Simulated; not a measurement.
The gradient vanishes at this geometry of [digermane]+.

```xyz
8

Ge    -1.3874     0.1762     0.0149
Ge     1.3873    -0.1766    -0.0157
H     -1.7398    -0.9429    -0.9578
H     -1.4074     1.6125    -0.4947
H     -1.5932    -0.0670     1.5053
H      1.4061    -1.6217     0.4679
H      1.7302     0.9254     0.9798
H      1.6043     0.0941    -1.4997
```
Charge +1, spin multiplicity 2.

Question: A frequency calculation with PBE0/def2-TZVP, unrestricted follows. What does it show?

Answer: Minimum. Harmonic wavenumbers (cm⁻¹): 93, 142, 238, 238, 298, 299 (the lowest ones). At this point <S²> = 0.75.
